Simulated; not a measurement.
Ts, configuration [Rn] 5f14 6d10 7s2 7p5 (a chosen configuration; the ground configuration is not known). All-electron calculation, scalar-relativistic Kohn-Sham, PBE, spin-unpolarised, spherical densities, point nucleus. Program: a radial shooting solver on a logarithmic mesh with Libxc functionals.

Unscreened Slater integrals over Kohn-Sham orbitals (hartree).

| integral | value |
|---|---|
| F0(7p,7p) | 0.31629 |
| F2(7p,7p) | 0.17044 |
| F0(7p,7s) | 0.37028 |
| G1(7p,7s) | 0.16738 |
| F0(7p,6d) | 0.39000 |
| F2(7p,6d) | 0.13040 |
| G1(7p,6d) | 0.051091 |
| G3(7p,6d) | 0.042446 |
| F0(7p,6p) | 0.40123 |
| F2(7p,6p) | 0.096752 |
| G0(7p,6p) | 0.014043 |
| G2(7p,6p) | 0.019788 |
| F0(7s,7s) | 0.48671 |
| F0(7s,6d) | 0.54776 |
| G2(7s,6d) | 0.18466 |
| F0(7s,6p) | 0.58181 |
| G1(7s,6p) | 0.079461 |
| F0(6d,6d) | 0.66733 |
| F2(6d,6d) | 0.35987 |
| F4(6d,6d) | 0.24461 |
| F0(6d,6p) | 0.74666 |
| F2(6d,6p) | 0.37984 |
| G1(6d,6p) | 0.43527 |
| G3(6d,6p) | 0.27690 |
| F0(6p,6p) | 0.87621 |
| F2(6p,6p) | 0.48129 |

Derived for the open shells (J is the average intra-shell exchange parameter used in DFT+U). 7p: J = F2/5 = 0.03409 hartree.

Cost: the run behind this took 0.21 s of wall time on one thread (processor not recorded).
